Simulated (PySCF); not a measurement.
PySCF was given this input:
```python
from pyscf import gto, scf, dft, tdscf

mol = gto.M(
    atom='''
B    -0.43295743    0.73259845    0.97189607
H    -1.33432594    0.40567672    1.66684966
C     0.29870429    2.12015556    1.21165102
H     0.70440962    2.17165224    2.22025463
H    -0.40591159    2.94515722    1.12499757
H     1.11143281    2.29757679    0.51244091
O    -0.04592397   -0.06748778   -0.00136506
Si    0.03255425   -1.33434224   -0.98973848
H    -0.97031004   -2.35295401   -0.66186906
H     1.38591514   -1.85604081   -0.80600933
H    -0.20701641   -0.77430008   -2.31879178
''',
    basis='6-31g',
    verbose=4,
)

mf = dft.RKS(mol)
mf.xc = 'bhandhlyp'
mf.kernel()
td = mf.TDDFT()
td.nstates = 5
td.kernel()
td.analyze()
```

Give the dipole moment at the level BHANDHLYP/6-31G, TDDFT run with PySCF.

1.26 D

Give the nuclear repulsion energy at the level BHANDHLYP/6-31G, TDDFT.

153.6791 Eh

Predict the HOMO energy from BHANDHLYP/6-31G, TDDFT.

-8.85 eV

What is the computed total energy (BHANDHLYP/6-31G, TDDFT)?

-11748.8926 eV

Estimate the excitation energies found that BHANDHLYP/6-31G, TDDFT returns for this input.

6.59, 7.53, 8.73, 9.57, 9.58 eV

What number of basis functions does BHANDHLYP/6-31G, TDDFT give?

54

Roughly what does it cost on one core?

roughly 70 core-seconds.
